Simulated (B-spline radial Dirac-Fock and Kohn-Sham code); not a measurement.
Auger decay of the 2p3/2 hole in Sg⁺

System: Sg⁺ in the configuration [Rn] 5f14 6d3 7s2 (predicted ground configuration).

The run's input, task.json:

```json
{"items": [{
  "Z": 106,
  "q": 1,
  "cfg": [[1, 0, 2], [2, 0, 2], [2, 1, 6], [3, 0, 2], [3, 1, 6], [3, 2, 10], [4, 0, 2], [4, 1, 6], [4, 2, 10], [4, 3, 14], [5, 0, 2], [5, 1, 6], [5, 2, 10], [5, 3, 14], [6, 0, 2], [6, 1, 6], [6, 2, 3], [7, 0, 2]],
  "A": 269,
  "rrms": 5.9666,
  "do": ["binding", "quiet", "decay"],
  "holes": ["K", "L1", "L2", "L3", "M1", "M2", "M3", "M4", "M5", "N1", "N2", "N3", "N4", "N5", "N6", "N7"]
}]}
```

Command: `python xray_run.py task.json out`

These are calculated numbers from a B-spline atomic structure program; the model is independent-particle radiative and Coulomb Auger rates from relativistic LDA hole-state orbitals, with Dirac-Fock energies. Kinetic energies are configuration averages from the vacuum level; the two-hole energies are estimated from single-hole states.

```
transition  kinetic energy (eV)  width (meV)  share (%)
   L3-M1M3               8721.2          180        3.3
   L3-M2M3               9181.5          309        5.7
   L3-M1M5               9768.2         93.8        1.7
   L3-M2M5              10235.8         80.1        1.5
   L3-M3M3              11081.8          307        5.7
   L3-M3M4              11797.3          354        6.5
   L3-M3M5              12148.0          411        7.6
   L3-M4M5              12850.4          898       16.5
   L3-M5M5              13197.7          541        9.9
   L3-M3N2              15261.4         77.3        1.4
   L3-M3N3              15802.4          137        2.5
   L3-M3N4              16148.1         88.5        1.6
   L3-M3N5              16241.1          101        1.9
   L3-M4N5              16963.1          156        2.9
   L3-M5N4              17212.5          188        3.5
   L3-M5N5              17306.8          217        4.0
```

The listed channels hold 76 % of the non-radiative rate. Summed by principal shells, of 5.44 eV in all: LMM 60.2 %, LMN 28.1 %, LMO 6.5 %, LNN 3.0 %, LNO 1.4 %, LMP 0.5 %.
